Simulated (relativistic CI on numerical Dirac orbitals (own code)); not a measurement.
## Inner-shell lines of Rg LXXX

These numbers are calculated, not measured: Dirac-Coulomb-Breit CI, separate exchange-only KLI orbitals for each configuration, a model potential for QED, valence Slater integrals scaled by 0.9 (own radial code, finite nucleus).

Configurations in the expansion (outside the closed core [Ar]): 3d10 4s2 4p2, 3d9 4s2 4p3, 3d9 4s2 4p2 4f, 3d9 4s2 4p2 5p, 3d9 4s 4p4, 3d10 4s 4p3. Levels of other configurations are missing.

The table holds the strongest lines. The upper levels have an inner-shell vacancy. Auger decay, open to those above the ionisation limit, is not computed, and radiative decays to configurations outside the model are missing too. Absolute energies can be off by a few tenths of a per cent, and at this charge the scaling can make term splittings too narrow, so close lines can change order. LS names give the leading component, which can be well under half, for lower levels too. Brackets number the levels in order of energy.

```csv
λ (Å),Upper,Lower,A (s⁻¹),gA (s⁻¹)
2.80101,3d9 4s2 4p3 3F°_3 [21],3d10 4s2 4p2 1D_2 [3],5.74e+13,4.02e+14
2.79583,3d9 4s2 4p3 3F°_3 [74],3d10 4s2 4p2 3P_2 [6],5.89e+13,4.12e+14
2.53472,3d9 4s2 4p3 3D°_3 [43],3d10 4s2 4p2 1D_2 [3],6.64e+13,4.65e+14
2.52924,3d9 4s2 4p3 3D°_3 [176],3d10 4s2 4p2 3P_2 [6],6.18e+13,4.32e+14
2.15675,3d9 4s2 4p2 4f 3D°_1 [169],3d10 4s2 4p2 1D_2 [3],1.12e+14,3.37e+14
2.15611,3d9 4s2 4p2 4f 3D°_1 [35],3d10 4s2 4p2 3P_0 [1],2.05e+15,6.15e+15
2.15451,3d9 4s2 4p2 4f 3D°_2 [168],3d10 4s2 4p2 3P_1 [2],2.01e+15,1.01e+16
2.15448,3d9 4s2 4p2 4f 1D°_2 [171],3d10 4s2 4p2 1D_2 [3],2.04e+15,1.02e+16
2.15428,3d9 4s2 4p2 4f 3D°_1 [169],3d10 4s2 4p2 3P_1 [2],1.95e+15,5.85e+15
2.15424,3d9 4s2 4p2 4f 1F°_3 [172],3d10 4s2 4p2 1D_2 [3],2.03e+15,1.42e+16
2.15331,3d9 4s2 4p2 4f 1P°_1 [173],3d10 4s2 4p2 1D_2 [3],1.96e+15,5.89e+15
2.15285,3d9 4s2 4p2 4f 3D°_3 [342],3d10 4s2 4p2 3P_2 [6],2.05e+15,1.43e+16
2.15271,3d9 4s2 4p2 4f 3P°_0 [170],3d10 4s2 4p2 3P_1 [2],2.04e+15,2.04e+15
2.15219,3d9 4s2 4p2 4f 1P°_1 [345],3d10 4s2 4p2 1S_0 [7],2.02e+15,6.06e+15
2.15201,3d9 4s2 4p2 4f 3P°_2 [343],3d10 4s2 4p2 3P_2 [6],2.06e+15,1.03e+16
2.15167,3d9 4s2 4p2 4f 3P°_1 [344],3d10 4s2 4p2 3P_2 [6],2.03e+15,6.09e+15
2.02108,3d9 4s2 4p2 4f 3D°_2 [221],3d10 4s2 4p2 1D_2 [3],4.86e+14,2.43e+15
2.02086,3d9 4s2 4p2 4f 3D°_1 [63],3d10 4s2 4p2 3P_0 [1],2.22e+15,6.66e+15
2.02037,3d9 4s2 4p2 4f 3D°_1 [219],3d10 4s2 4p2 3P_1 [2],1.65e+14,4.95e+14
2.01976,3d9 4s2 4p2 4f 3F°_2 [384],3d10 4s2 4p2 3P_2 [6],9.12e+13,4.56e+14
2.01932,3d9 4s2 4p2 4f 3D°_1 [220],3d10 4s2 4p2 3P_1 [2],2.05e+15,6.16e+15
2.01918,3d9 4s2 4p2 4f 1F°_3 [223],3d10 4s2 4p2 1D_2 [3],2.08e+15,1.46e+16
2.01891,3d9 4s2 4p2 4f 3D°_2 [221],3d10 4s2 4p2 3P_1 [2],1.65e+15,8.24e+15
2.01861,3d9 4s2 4p2 4f 3P°_0 [222],3d10 4s2 4p2 3P_1 [2],2.23e+15,2.23e+15
2.01847,3d9 4s2 4p2 4f 3P°_2 [224],3d10 4s2 4p2 1D_2 [3],1.67e+15,8.33e+15
2.01761,3d9 4s2 4p2 4f 3G°_3 [385],3d10 4s2 4p2 3P_2 [6],2.36e+14,1.65e+15
2.01729,3d9 4s2 4p2 4f 1P°_1 [225],3d10 4s2 4p2 1D_2 [3],2.23e+15,6.68e+15
2.01681,3d9 4s2 4p2 4f 3P°_1 [386],3d10 4s2 4p2 3P_2 [6],2.18e+15,6.54e+15
2.01668,3d9 4s2 4p2 4f 1P°_1 [393],3d10 4s2 4p2 1S_0 [7],1.68e+15,5.03e+15
2.01665,3d9 4s2 4p2 4f 3P°_2 [387],3d10 4s2 4p2 3P_2 [6],2.03e+15,1.02e+16
2.01631,3d9 4s2 4p2 4f 3P°_2 [224],3d10 4s2 4p2 3P_1 [2],3.66e+14,1.83e+15
2.01615,3d9 4s2 4p2 4f 3D°_3 [388],3d10 4s2 4p2 3P_2 [6],1.92e+15,1.34e+16
2.01302,3d9 4s2 4p2 4f 3F°_3 [236],3d10 4s2 4p2 1D_2 [3],5.01e+13,3.51e+14
2.01269,3d9 4s2 4p2 4f 3D°_2 [228],3d10 4s2 4p2 3P_1 [2],1.34e+14,6.68e+14
2.00947,3d9 4s2 4p2 4f 3P°_2 [400],3d10 4s2 4p2 3P_2 [6],7.22e+13,3.61e+14
```

Run time: the run behind this took 1.6 s (wall time) on one thread (processor not recorded).
